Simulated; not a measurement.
Values are calculated unless marked as measured or tabulated.
Neutral radium, 88 electrons, occupied as [Rn] 6d0.5 7s1.5 (fractional occupations, a model configuration). Level of theory: scalar-relativistic Kohn-Sham, BLYP, spin-unpolarised, spherical densities, point nucleus (a radial shooting solver on a logarithmic mesh with Libxc functionals).

Normalised radial functions P(r) = r R(r), r in bohr:

```
   r/bohr * 5p (the largest magnitude, 1.25, reaches the edge; | marks zero)
0.0006673                             *
0.0009264                             *
 0.001286                             *
 0.001771                             *
 0.002458                             *
 0.003413                             |*
 0.004738                             |*
 0.006524                             | *
 0.009057                             |  *
  0.01257                             |   *
  0.01731                             |     *
  0.02404                             |       *
  0.03337                             |       *
  0.04595                             |     *
  0.06379                             *
  0.08855                     *       |
   0.1229                  *          |
   0.1693                          *  |
    0.235                             |           *
   0.3262                             |              *
   0.4492                           * |
   0.6236     *                       |
   0.8657  *                          |
    1.192              *              |
    1.655                         *   |
    2.297                            *|
    3.189                             *
    4.392                             *
    6.097                             *
    8.464                             *
    11.66                             *
    16.18                             *
```

5p: eigenvalue -159.04 eV, 3 radial nodes at r = 0.0633, 0.182, 0.434 bohr, <r> = 0.826 bohr, 90 % of the charge inside 1.18 bohr.

The calculation behind this took 0.16 s of wall time on one thread (processor not recorded).
